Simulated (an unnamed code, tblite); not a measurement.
Cost and result up the ladder for InCl2(CCH) (C2HCl2In) (6 atoms). Charge 0, multiplicity 1. Geometry: r2SCAN-D4/def2-SVP.

Cartesian coordinates in Å:
```
In 0.4847 1.0509 -0.3154
Cl 2.5020 1.8171 0.5668
Cl -0.5006 2.4924 -1.8599
C -0.3577 -0.7575 0.2272
C -0.8466 -1.8297 0.5491
H -1.2819 -2.7732 0.8322
```

The unnamed code on 4 threads of Arm Neoverse V2 on a shared host; xTB runs through tblite on one thread. Times are rough, summed over both states, and most runs start from the orbitals of an earlier one. PBE0-D4/def2-TZVP serves as the yardstick here, not as an exact answer. The other state is a triplet.

In the def2 sets In takes a core potential; there is no spin–orbit coupling. The xTB rows come from tblite.

xTB has no spin-polarisation term.

| level | functions | wall time | vertical triplet (eV) | difference from PBE0-D4/def2-TZVP (eV) |
| --- | --- | --- | --- | --- |
| GFN1-xTB | 37 | – | 5.34 | 0.75 |
| GFN2-xTB | 36 | – | 3.70 | -0.89 |
| PBE0-D4/def2-TZVP | 192 | 15 s | 4.59 | 0.00 |
| r2SCAN-D4/def2-TZVP | 192 | 18 s | 4.45 | -0.14 |
